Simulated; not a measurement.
`CCc1ncc[nH]1` + `N[SiH2][GaH2]` → `CN[SiH2][GaH2]` + `Cc1ncc[nH]1`  (substitution at a C–C bond)

Isolated molecules relaxed with PBE0-D4/def2-TZVP; ΔE leaves out vibrations. CBS: MP2 limit from def2 TZ/QZ plus the TZ coupled-cluster correction, frozen cores. Functionals use def2-TZVPP. B3LYP here is the variant with VWN-RPA as its local correlation; programs differ in this. For Ga outer-core shells are correlated without core-valence functions, which leaves a few kJ/mol of doubt a bond. Scalar relativity is left out up to krypton. Each species was taken in one conformer, which may not be the lowest.

```tsv
level	ΔE (eV)
B97M-V	0.37
PBE0-D4	0.36
CAM-B3LYP-D4	0.35
B3LYP	0.33
r2SCANh	0.37
CCSD(T)/def2-SVP	0.32
CCSD(T)/def2-TZVPP	0.39
MP2/def2-QZVPP	0.42
```

What does CCSD(T)/CBS give? (Best estimate.)

The calculation gave: +0.40 eV. The listed levels differ from it by -0.03, -0.04, -0.05, -0.07, -0.03, -0.08, -0.01, 0.02 eV.

What do rigid-rotor, harmonic-oscillator terms from PBE0-D4/def2-TZVP frequencies (298.15 K, 1 bar) make of the CCSD(T)/CBS value? (An estimate is asked.)

The calculation gave: ΔZPE = -0.01 eV, ΔH = +0.39 eV, ΔS = -1 J/(mol·K), ΔG = +0.39 eV. Modes under 50 cm⁻¹ make the entropy rough.

Largest T1 diagnostic among the species: 0.012.

At CCSD(T), def2-SVP lies −0.07 eV from the extrapolated value and def2-TZVPP −0.01 eV. From BLYP to BHLYP (50 % exact exchange), in def2-TZVPP and without D4, ΔE moves by +0.03 eV.

CCSD(T)/CBS has its own doubt, a few kJ/mol and more with outer-core shells, so smaller differences from it don't rank the levels.

Wall times of runs on species here (9 to 15 atoms): PBE0-D4/def2-TZVPP single point (4 runs), 3 to 13 s each on 2 to 4 threads, plus one NVIDIA H100 GPU for one of the runs; PBE0-D4/def2-TZVP vibrational analysis (4 runs), 1.7 to 3.7 min each on 2 to 4 threads, plus one NVIDIA H100 GPU for 2 of the runs. They ran on various AMD EPYC and Arm Neoverse processors. The hosts and some GPUs were shared with other jobs. The program was a development build.
